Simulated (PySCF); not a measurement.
# Computed properties of Ga(F)2(OH)(SH2) (F2GaH3OS), SMILES S.[OH][Ga]([F])[F] (of its parts, which are bonded in the computed structure), neutral, multiplicity 1

Ga(F)2(OH)(SH2) (F2GaH3OS), SMILES S.[OH][Ga]([F])[F] (of its parts, which are bonded in the computed structure), neutral, multiplicity 1. Geometry: PBE0-D3(BJ)/def2-SVP. The structure was generated by enumeration; whether it is a known compound was not checked. The values are those of a single conformer. All values are computed for the isolated molecule unless a solvent is named; none is compared with measurement here.

**Structure.** All 18 harmonic modes at PBE0-D3(BJ)/def2-SVP (PySCF) are real, so it is a minimum.

**Vibrations.** The strongest infrared lines (harmonic, unscaled, degenerate partners summed) lie at 244 cm⁻¹ (132 km/mol, H 58 %, Ga 16 %, S 14 %, F 8 %), 735 cm⁻¹ (105 km/mol, O 47 %, Ga 27 %, F 25 %), 825 cm⁻¹ (84 km/mol, H 90 %). The softest mode is at 59 cm⁻¹ and the zero-point energy is 22.4 kcal/mol.

**Electronic structure.** PBE0/def2-TZVP (PySCF) places the frontier levels at -8.85 and -0.82 eV, a gap of 8.03 eV, and gives a dipole moment of 3.91 D and a mean polarisability of 47.2 bohr³. PBE/def2-TZVP (PySCF) at the same geometry gives -7.16 and -1.82 eV, so its gap is 2.69 eV narrower. An orbital gap is neither the optical nor the fundamental gap.

**Excitations.** TDDFT-M06-2X/def2-SVPD (PySCF) has S1 at 6.93 eV (179 nm, f = 0.001, dark); the most intense of the 10 singlets computed lies at 8.56 eV (f = 0.17). T1 (TDA) is at 6.61 eV. TDDFT-PBE/def2-SVPD (PySCF) puts S1 at 5.61 eV. No vertical singlet excitation falls in the visible range (under 3.1 eV).

**NMR.** GIAO shifts at PBE0/pcSseg-1 (PySCF) (non-relativistic, atoms alike by connectivity averaged): ¹H from 1.5 to 3.4 ppm against TMS; ¹⁹F at -185.1 ppm against CFCl3.
